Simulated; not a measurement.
Reactions of C$_{3}$H$_{7}$GeN, SMILES `[CH3][GeH]([CH3])[C]#N`.

Calculated with an electronic-structure code (gas phase, PBE0-D4/def2-TZVP geometries, no zero-point term in ΔE). CCSD(T)/CBS adds triple-zeta CCSD(T) − MP2 to the extrapolated MP2 energy (def2 sets, frozen cores). This one scheme is used for every species. Functionals use def2-TZVPP. Open shells (•) are unrestricted, without spin–orbit coupling. For Ga, Ge outer-core shells are correlated without core-valence functions, which leaves a few kJ/mol of doubt a bond. Scalar relativity is left out up to krypton. Each species was taken in one conformer, which may not be the lowest.

| reaction | CCSD(T)/CBS(def2) (kJ/mol) |
| --- | --- |
| `[CH3][GeH]([CH3])[C]#N` + `BC#C` → `[BH2][GeH]([CH3])[CH3]` + `C#CC#N` | 121 |
| `[CH3][GeH]([CH3])[C]#N` + BH₃ → `[BH2][GeH]([CH3])[CH3]` + `C#N` | ? |
| `[CH3][GeH]([CH3])[C]#N` → `[GeH3][CH2]N1C=C1` | 439 |
| `[CH3][GeH]([CH3])[C]#N` → `[CH3]`• + `[CH3][GeH][C]#N`• | 366 |
| `[CH3][GeH]([CH3])[C]#N` + `BBC` → `[CH3][GeH2][C]#N` + `CBBC` | -6 |
| `[CH3][GeH]([CH3])[C]#N` → `C=[C]1[CH2][GeH]1[NH2]` | ? |
| `[CH3][GeH]([CH3])[C]#N` + `O=CO` → `N#COC=O` + `[CH3][GeH2][CH3]` | 168 |
| `[CH3][GeH]([CH3])[C]#N` → `N=C1C[CH]1[GeH3]` | 241 |
| `[CH3][GeH]([CH3])[C]#N` + `[BH2][GaH2]` → `[CH3][GeH2][C]#N` + `[BH2][GaH][CH3]` | 3 |
| `[CH3][GeH]([CH3])[C]#N` → `CC#[C][GeH2][NH2]` | ? |

Q: Fill in the missing values. (An estimate is asked.)

A: the program gave: `[CH3][GeH]([CH3])[C]#N` + BH₃ → `[BH2][GeH]([CH3])[CH3]` + `C#N`: +49.4 kJ/mol; `[CH3][GeH]([CH3])[C]#N` → `C=[C]1[CH2][GeH]1[NH2]`: +206.8 kJ/mol; `[CH3][GeH]([CH3])[C]#N` → `CC#[C][GeH2][NH2]`: +132.7 kJ/mol.

Largest T1 diagnostic: 0.017, for `[CH3][GeH][C]#N`•.

Wall-clock times of runs on species here (3 to 13 atoms): PBE0-D4/def2-TZVPP single point (20 runs), 0.3 to 5.5 s each; PBE0-D4/def2-TZVP vibrational analysis (14 runs), 3.1 s to 4.5 min each. They ran on 2 to 4 threads of various AMD EPYC, Arm Neoverse and Intel Xeon processors (where recorded). Some hosts were shared, and the program was a development build.
